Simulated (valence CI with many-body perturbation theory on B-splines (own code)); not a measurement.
**Level structure of Es78+**

Computed by configuration interaction combined with many-body perturbation theory (CI+MBPT): three valence electrons over a frozen Dirac-Fock core [Ar], radial functions for each j: 7 s, 7 p, 8 d, 6 f, 4 g, 1 h, with the one-electron correlation potential Σ1 (screened to all orders), the two-electron term Σ2, the three-electron term Σ3, Breit, model QED; selected single and double excitations, second order for the rest, scaled by the run's own slope (own B-spline code, finite nucleus).

No measured spectrum was set against this ion. As an estimate, large intervals hold to a few tenths of a per cent, small ones and those within an open d or f shell to about a per cent. Only levels of the ground parity were solved; by the run's estimate the other parity begins above the list, which can be wrong where configurations are misplaced.

Levels 1 to 7 of 7, with energies above the lowest level, (3d3/2^3) J=3/2. "Leading %" is the weight of the configuration and term that name the level; weights of strongly mixed levels are sums over their largest components and can fall short, so below about 35 % the name and the second component can differ from the true leading terms, or belong to a minority configuration. In the jj column 3d3/2^4 stands for four electrons in 3d with j = 3/2. Lifetimes count E1, E2, E3, M1 and M2 decay at the calculated energies, and are blank where another channel may lead or the interval is too uncertain; long ones can be off by a factor of two.

```
No.  Configuration  Term    J  E (cm⁻¹)  Leading %  Lifetime  Second component             Leading jj
  1            3d3    2D  3/2         0         44                 37 % 3d3 4F        3d3/2^3 (100 %)
  2            3d3    4F  5/2   2232100         77   4.35 ns       20 % 3d3 2D  3d3/2^2 3d5/2 (100 %)
  3            3d3    4P  3/2   2301400         38   5.60 ns       35 % 3d3 4F  3d3/2^2 3d5/2 (100 %)
  4            3d3    2H  9/2   2326500         51                 40 % 3d3 2G  3d3/2^2 3d5/2 (100 %)
  5            3d3    2G  7/2   2344900         51   8.85 μs       26 % 3d3 2F  3d3/2^2 3d5/2 (100 %)
  6            3d3    4P  1/2   2363900         55   15.3 ns       45 % 3d3 2P  3d3/2^2 3d5/2 (100 %)
  7            3d3    2D  5/2   2661500         54   80.3 ns       25 % 3d3 2F  3d3/2^2 3d5/2 (100 %)
```

The ionisation energy to 3d2 3F_2 of the next ion comes out as 10596 eV (NIST: 10590 ± 120 eV (theoretical)). All 7 levels together are meant to be complete up to 2768000 cm⁻¹.

Timing: the run behind this needed 13 s of wall time on one thread of Arm Neoverse V2. The host was shared, so the time is rough.
